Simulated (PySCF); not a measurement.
H₇GaO₃Si₂ (SMILES [OH][Ga]([O][SiH3])[O][SiH3]), singlet, geometry from GFN2-xTB (such geometries of metal compounds can be far from the true shape).

Input for PySCF:
```python
from pyscf import gto, scf, dft

mol = gto.M(
    atom='''
Ga    0.46195310    0.54671448    0.57339468
O     1.27788920    1.67037645    1.61065800
H     1.05406970    2.59108450    1.46286763
O    -0.65377707    1.16361101   -0.62554989
Si   -1.71545299    0.70145241   -1.77959546
H    -2.83994805    0.00526624   -1.14666932
H    -1.04800495   -0.16682393   -2.75419329
H    -2.08532688    2.00652748   -2.32822296
O     0.71054942   -1.16851179    0.68609334
Si    0.24936165   -2.55458840   -0.05600039
H    -1.21586140   -2.65730651   -0.07286888
H     0.88895325   -3.53533499    0.82052527
H     0.77355850   -2.57146335   -1.42794320
''',
    basis='def2-svpd',
    verbose=4,
    max_memory=1800,
)

mf = dft.RKS(mol)
mf.xc = 'pbe0'
mf = mf.density_fit(auxbasis='def2-universal-jkfit')
mf.kernel()
```

**Question.** Give the Mulliken (on the basis functions themselves) charges in atom order at the level DF-PBE0/def2-SVPD (PySCF).

**Answer.** Ga1 1.17, O2 -0.95, H3 0.28, O4 -0.55, Si5 0.10, H6 0.05, H7 0.05, H8 0.10, O9 -0.52, Si10 0.07, H11 0.05, H12 0.11, H13 0.05

**Question.** Predict the HOMO-LUMO gap from DF-PBE0/def2-SVPD.

**Answer.** 7.30 eV
